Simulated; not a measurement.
Pm XII, 50 electrons, occupied as [Kr] 4d8 4f2 5s2 5p2 (not the ground configuration).

Method: Dirac Kohn-Sham, BLYP, spin-unpolarised, spherical densities, finite nucleus; open shells are shared between the two j in proportion to 2j + 1; Fermi nuclear charge, rms radius 4.962 fm; computed with a radial shooting solver on a logarithmic mesh with Libxc functionals.

Energy parts (eV):
total: -271680.54
kinetic: 293881.66
electron-nucleus: -653899.21
Hartree: 94381.07
exchange-correlation: -6044.05

Orbitals (lengths in bohr, moments of r in powers of bohr):
orbital      occ.  eigenvalue (eV)      <r>  small-component weight
1s1/2           2        -45205.24  0.02318                5.13e-02
2s1/2           2        -7536.233  0.09845                1.12e-02
2p1/2           2        -7149.484  0.08244                1.13e-02
2p3/2           4        -6589.061  0.08895                1.05e-02
3s1/2           2        -1817.461   0.2599                3.51e-03
3p1/2           2        -1651.693   0.2495                3.45e-03
3p3/2           4        -1538.761   0.2621                3.25e-03
3d3/2           4        -1250.720   0.2335                3.12e-03
3d5/2           6        -1226.220   0.2374                3.06e-03
4s1/2           2        -527.7468   0.5816                1.15e-03
4p1/2           2        -463.7650   0.5931                1.08e-03
4p3/2           4        -437.5800   0.6186                1.02e-03
4d3/2         3.2        -331.4327   0.6464                8.82e-04
4d5/2         4.8        -326.5151   0.6546                8.65e-04
5s1/2           2        -207.9219    1.202                3.74e-04
4f5/2    0.857143        -200.2759   0.7139                6.20e-04
4f7/2     1.14286        -199.4568   0.7176                6.14e-04
5p1/2    0.666667        -185.1950    1.267                3.41e-04
5p3/2     1.33333        -178.6290    1.310                3.25e-04

The highest occupied level is 5p3/2 at -178.63 eV. Summed over all electrons, <r^2> = 16.73 bohr^2, which gives a Langevin (diamagnetic) susceptibility term of -13.2 x 10^-6 cm^3/mol. The electron density at the nucleus is 4.933e+05 e/bohr^3. The density falls to 0.001 e/bohr^3 at r = 2.49 bohr.

Run time: the run behind this took 0.19 s of wall time on one thread (processor not recorded).
